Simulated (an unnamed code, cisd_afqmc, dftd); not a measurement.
System: C5H7N, charge 0, singlet. C5H7N (3-methyl-1H-pyrrole, SMILES Cc1cc[nH]c1).
B3LYP-D3(BJ)/def2-TZVP minimum from the unnamed code:
```xyz
13

C      2.1834    -0.0125     0.0637
C      0.6886    -0.0083     0.0201
C     -0.1680    -1.1481    -0.0047
C     -1.4659    -0.7004    -0.0426
N     -1.4324     0.6682    -0.0419
C     -0.1282     1.0980    -0.0040
H      2.5787     1.0041     0.0751
H      2.6085    -0.5239    -0.8038
H      2.5571    -0.5235     0.9547
H      0.1418    -2.1806     0.0046
H     -2.3980    -1.2381    -0.0697
H     -2.2374     1.2665    -0.0656
H      0.1166     2.1466     0.0030
```
Charge 0, spin multiplicity 1.

Property: enthalpy of formation at 298 K (by atomisation, with harmonic B3LYP-D3(BJ) thermal terms and the atoms' measured values of the G2/97 table; no spin-orbit terms), in kcal/mol. Open shells are spin-unrestricted; no spin-orbit coupling. Correlated methods leave the cores frozen. Rows without X2C or -DK are non-relativistic. The Monte Carlo rows (phaseless AFQMC, CISD trial, step 0.005/hartree) carry one-sigma bars that omit the constraint's bias. Outlying blocks are dropped, and bars are widened where a walk drifts. Over all cases where full CI ran beside it in this data, AFQMC minus full CI had a median of +0.1 mEh and passed +0.4 mEh in a tenth of the cases. CBS(X,Y): correlation extrapolated as X^-3, Hartree-Fock from the larger set. A bracket is a step between two methods taken in the basis named. Functionals run without relativity, which enters their misses. Double hybrids freeze cores in their MP2 part. 'core' is core correlation in cc-pwCVTZ, 'X2C' scalar relativity in cc-pVTZ-DK, both at CCSD(T). Where a partner has so few electrons that a lower coupled-cluster level is exact, that level stands in.

Measured: 16.8 kcal/mol, 70.2 kJ/mol (CRC Handbook, as tabulated in the package chemicals); atomic spin-orbit terms, which the calculations lack, would raise the computed values.

| level | program | enthalpy of formation at 298 K (kcal/mol) | error against that value |
|---|---|---|---|
| HF/cc-pVDZ | unnamed code | 415.0 | 398.2 |
| PBE-D4/def2-TZVPD | unnamed code + dftd4 | -29.7 | -46.5 |
| r2SCAN-D3(BJ)/def2-TZVPD | unnamed code + dftd3 | 13.5 | -3.3 |
| PBE0/def2-TZVPD | unnamed code | 4.2 | -12.6 |
| r2SCANh-D4/def2-TZVPD | unnamed code + dftd4 | 22.0 | 5.2 |
| CAM-B3LYP-D3(BJ)/def2-TZVPD | unnamed code + dftd3 | 12.1 | -4.7 |
| wB97X-V/def2-TZVPD | unnamed code | 17.1 | 0.3 |
| B2GP-PLYP-D3(BJ)/def2-TZVPD | unnamed code + dftd3 | 31.5 | 14.7 |
| MP2/cc-pVQZ | unnamed code | 4.1 | -12.7 |
| MP2/CBS(cc-pVTZ,cc-pVQZ) | unnamed code | -10.0 | -26.8 |
| CCSD/CBS(cc-pVTZ,cc-pVQZ) | unnamed code | 50.7 | 33.9 |
| AFQMC/CISD/cc-pVTZ | cisd_afqmc | 58.5 ± 1.0 | 41.7 |
| CCSD(T)/CBS(cc-pVTZ,cc-pVQZ) + [AFQMC/CISD - CCSD(T)]/cc-pVTZ | unnamed code + cisd_afqmc | 23.6 ± 1.0 | 6.8 |
| CCSD(T)/CBS(cc-pVTZ,cc-pVQZ) + [AFQMC/CISD - CCSD(T)]/cc-pVTZ + core + X2C | unnamed code + cisd_afqmc | 18.1 ± 1.0 | 1.3 |
